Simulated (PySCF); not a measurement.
Geometry (Å), X unknown:
```csv
atom,x,y,z
C1,2.16,-0.55,0.11
C2,0.85,-0.29,0.22
X3,-0.35,-0.15,-1.23
C4,-1.88,0.51,-0.25
H5,2.65,-0.68,-0.85
H6,2.78,-0.63,1.01
H7,0.38,-0.16,1.21
H8,-2.22,-0.22,0.49
H9,-1.64,1.47,0.24
H10,-2.68,0.68,-0.98
```

Total charge 0, multiplicity 1, PBE0-D3(BJ)/def2-SVP geometry.

GIAO shieldings of the other atoms, PBE0, dyall-v2z on X and pcJ-1 elsewhere, two-component X2C with screened spin–orbit coupling, gas phase (PySCF).

```
    atoms  spin-free (ppm)  with spin–orbit (ppm)
       C1             64.0                   64.9
       C2             31.1                   43.1
       C4            168.8                  179.2
       H5            25.92                  25.74
       H6            25.72                  25.44
       H7            25.02                  24.69
H8/H9/H10            29.44                  29.30
```

The difference holds spin–orbit coupling.

What is X, and roughly what is its own shielding with spin–orbit coupling?

Results:

X is selenium (Se); σ = 1833 ppm at X3. The compound is `InChI=1S/C3H6Se/c1-3-4-2/h3H,1H2,2H3`.

Cost: of two timed runs behind this (PBE0/pcJ-1 Se:dyall-v2z NMR shielding; inputs of 10 atoms), the shorter took 23 s of wall time and the longer 62 s, on one thread of AMD EPYC 7B13. The hosts were shared with other jobs.
